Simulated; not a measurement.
Reactions of FH3O3Si (`O[Si](O)(O)F`).

Calculated with an electronic-structure code (gas phase, PBE0-D4/def2-TZVP geometries, no zero-point term in ΔE). CCSD(T)/CBS adds triple-zeta CCSD(T) − MP2 to the extrapolated MP2 energy (def2 sets, frozen cores). This one scheme is used for every species. Functionals use def2-TZVPP. For Ga, Ge outer-core shells are correlated without core-valence functions, which leaves a few kJ/mol of doubt a bond. Scalar relativity is left out up to krypton. One conformer a species, not always the lowest. Close contacts that the SMILES don't draw, and that count in the energies: S···B 2.17 Å in `BC=S`; Ga···O 2.20 Å in `O[Si](O)(O)[O][GaH2]`.

```json
{"reaction": "`O[Si](O)(O)F` + `CO[SiH](C)O` → `CO[SiH](C)O[Si](O)(O)O` + H–F", "PBE-D4 (kcal/mol)": "4.8", "CCSD(T)/CBS(def2) (kcal/mol)": "3.8"}
{"reaction": "`O[Si](O)(O)F` + `[AlH2][O]CCCl` → `O[Si](O)(O)[O][AlH2]` + `FCCCl`", "PBE-D4 (kcal/mol)": "3.9", "CCSD(T)/CBS(def2) (kcal/mol)": "3.9"}
{"reaction": "`O[Si](O)(O)F` + `[OH][Al]([F])[Cl]` → `O[Si](O)(O)[O][Al]([F])[Cl]` + H–F", "PBE-D4 (kcal/mol)": "5.0", "CCSD(T)/CBS(def2) (kcal/mol)": "3.6"}
{"reaction": "`O[Si](O)(O)F` + `O[SiH2]F` → `O[SiH](F)[Si](O)(O)O` + H–F", "PBE-D4 (kcal/mol)": "35.9", "CCSD(T)/CBS(def2) (kcal/mol)": "42.8"}
{"reaction": "`O[Si](O)(O)F` + `CO[SiH2]B(O)F` → `CO[SiH2][Si](O)(O)F` + `OB(O)F`", "PBE-D4 (kcal/mol)": "-5.0", "CCSD(T)/CBS(def2) (kcal/mol)": "-2.4"}
{"reaction": "`O[Si](O)(O)F` + `[OH][Ge]([F])([F])[F]` → `O[Si](O)(F)F` + `[OH][Ge]([OH])([F])[F]`", "PBE-D4 (kcal/mol)": "-5.0", "CCSD(T)/CBS(def2) (kcal/mol)": "-6.1"}
{"reaction": "`O[Si](O)(O)F` + `BC=S` → `B[Si](O)(O)F` + `OC=S`", "PBE-D4 (kcal/mol)": "42.8", "CCSD(T)/CBS(def2) (kcal/mol)": "47.6"}
{"reaction": "`O[Si](O)(O)F` + `C=COC(C)C` → `C=CO[Si](O)(O)O` + `CC(C)F`", "PBE-D4 (kcal/mol)": "11.7", "CCSD(T)/CBS(def2) (kcal/mol)": "13.0"}
{"reaction": "`O[Si](O)(O)F` + `CBS` → `C[Si](O)(O)F` + `OBS`", "PBE-D4 (kcal/mol)": "-4.4", "CCSD(T)/CBS(def2) (kcal/mol)": "-1.8"}
{"reaction": "`O[Si](O)(O)F` + `[OH][GaH2]` → `O[Si](O)(O)[O][GaH2]` + H–F", "PBE-D4 (kcal/mol)": "3.9", "CCSD(T)/CBS(def2) (kcal/mol)": "2.3"}
```

Largest T1 diagnostic: 0.021, for `BC=S`.

Wall times of runs on species here (2 to 19 atoms): PBE0-D4/def2-TZVPP single point (28 runs), 0.15 to 15 s each on 2 to 6 threads, plus one NVIDIA H100 GPU for 7 of the runs; PBE-D4/def2-TZVPP single point (28 runs), 0.2 to 15 s each on 2 to 6 threads, plus one NVIDIA H100 GPU for 7 of the runs; PBE0-D4/def2-TZVP relaxation (28 runs), 0.76 s to 3.8 min each on 2 to 6 threads, plus one NVIDIA H100 GPU for 9 of the runs; PBE0-D4/def2-TZVP vibrational analysis (21 runs), 1.2 s to 6 min each on 2 to 4 threads, plus one NVIDIA H100 GPU for 4 of the runs. They ran on various AMD EPYC, Arm Neoverse and Intel Xeon processors (where recorded). Some hosts and some GPUs were shared, and the program was a development build.
